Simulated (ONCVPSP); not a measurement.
curium (Cm), ONCV: configuration errors across variants

- Element: curium
- Generator: ONCVPSP 4.0.1
- Type: optimised norm-conserving Vanderbilt (ONCV)
- Functional: PBE
- Relativity: scalar-relativistic
- Frozen core: [Xe] 4f14 5d10
- Valence charge: 18
- Reference configuration: 5f7 6s2 6p6 6d1 7s2
- Partial waves: 6s+7s: rc 2.30 bohr, ncon 4, nbas 7, qcut 6.2 1/bohr, 2 projectors; 6p: rc 2.55 bohr, ncon 4, nbas 7, qcut 6.7 1/bohr, 1 projector; 6d: rc 2.65 bohr, ncon 5, nbas 8, qcut 4.2 1/bohr, 1 projector; 5f: rc 1.50 bohr, ncon 4, nbas 8, qcut 12.7 1/bohr, 3 projectors, debl 0.7 Ha
- Local potential: polynomial inside 1.35 bohr (lpopt 4, dvloc0 -1 Ha)
- Core correction: Teter function, fcfact 2.25, rcfact 1.35

All-electron excitation energies from the reference (eV): (1) 5f7 6s2 6p6 6d1 7s1 7.142; (2) 5f7 6s2 6p6 6d1 7s0 19.974; (3) 5f6 6s2 6p6 6d2 7s1 13.965.

A true bound ghost makes a file unfit for plane-wave use even where its test errors are small: the radial tests pick states by their node count and pass the ghost by.

Errors AE − PS in meV (a dash: test not solved or not reliable):

| change | (1) | (2) | (3) | bound ghosts | GHOST(+) flags above zero |
| --- | --- | --- | --- | --- | --- |
| base | -4.4 | -11 | +90 | none | s |
| local potential polynomial inside 1.15 bohr (lpopt 5, dvloc0 0 Ha) | -3.6 | -6.1 | +254 | s, p, f | d |
| p: rc 3.34 | -4.1 | -9.0 | +163 | none | s |
| core correction none | -4.4 | -11 | +102 | none | s |
| s: qcut 6.4; p: qcut 7; d: qcut 4.4; f: qcut 13.2 | -4.4 | -11 | +69 | none | s |

(1) Give the same row for: core correction Teter function, fcfact 2.25, rcfact 1.28.

Answers

(1) -4.4, -11, +92; bound ghosts: none; GHOST(+) flags above zero: s.

Cost: 6 timed runs behind this took 5.8 to 6.1 s of wall time each (median 5.9 s), on one thread (processor not recorded).
